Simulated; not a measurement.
Single points on Mo(NCO)4 (MoC4N4O4).

```yaml
crystal:
  periodic: [false, false, false]
  atoms:
    - {symbol: Mo, position_ang: [-0.001112, 0.000484, -0.000805]}
    - {symbol: N, position_ang: [0.830734, -1.468687, 0.896480]}
    - {symbol: C, position_ang: [1.359152, -2.400721, 1.485999]}
    - {symbol: O, position_ang: [1.867221, -3.297418, 2.064933]}
    - {symbol: N, position_ang: [1.102793, 1.476676, 0.507048]}
    - {symbol: C, position_ang: [1.823373, 2.412619, 0.823623]}
    - {symbol: O, position_ang: [2.527619, 3.313192, 1.124214]}
    - {symbol: N, position_ang: [-0.098665, 0.183992, -1.901636]}
    - {symbol: C, position_ang: [-0.169580, 0.317667, -3.115129]}
    - {symbol: O, position_ang: [-0.243272, 0.455952, -4.286793]}
    - {symbol: N, position_ang: [-1.837531, -0.190527, 0.496464]}
    - {symbol: C, position_ang: [-3.012393, -0.329835, 0.805887]}
    - {symbol: O, position_ang: [-4.148349, -0.473402, 1.099714]}
basis:
  gaussian: {orbitals: def2-TZVP, initial_orbitals: start.molden}
hamiltonian: {xc: {name: PBE-QIDH}}
scf: {omitted_lower_state_checks: [starts]}
```

The file start.molden holds the orbitals of an earlier run on this structure, at another level or in another basis.

```sh
$ dft run in.yaml --threads 4 --pin off --events-out ev --progress --plain --max-ram 6963MiB
```

Shortened log:

```
Functional definition: PBE-QIDH
2777 factors; integrals over basis functions are off by at most 1.2e-3 eV
mean field evaluation 1: about -20105.3072 eV, gradient 2.7e1 eV
mean field evaluation 2: about -20106.4865 eV, gradient 1.4e0 eV
mean field evaluation 4: about -20107.2654 eV, gradient 3.1e-2 eV
mean field evaluation 8: about -20107.2654 eV, gradient 1.3e-6 eV
mean field -20107.26541410 eV, -738.9283747742 hartree, gradient 2.7e-6 eV, S^2 0.000000; 0 other end points of the search recorded, 0 dependent functions left out; unrestricted orbitals would lower it
12 core orbitals not correlated: weight in the atoms' cores, before any rotation towards them, 1.000 or more for the frozen orbitals, at most 0.000 for the correlated occupied ones
reference -20107.26543262 eV, -738.9283754549 hartree; 37, 37 occupied and 363, 363 virtual orbitals, 2777 factors
second order -84.08801917 eV of doubles, -0.00000000 eV of singles
Total energy: -20135.29477235 eV, -739.9584346908 hartree
Checks for a lower state left out: starts
```

Hardware: 4 threads of Intel Xeon Platinum 8259CL on a shared host. Wall time 31 s, peak host memory 1.9 GiB.

Geometry: PBE-D4/def2-SVP.

In the def2 sets Mo takes a core potential; there is no spin–orbit coupling. Correlated methods freeze 12 core orbitals; core or outer-core shells of Mo are correlated, in sets that lack core-valence functions. The restricted singlet (for correlated methods, its reference) is unstable: a solution with broken spin symmetry lies lower. At PBE0-D4/def2-TZVP a triplet of charge 0 lies 0.88 eV below the restricted singlet, each at its own geometry.
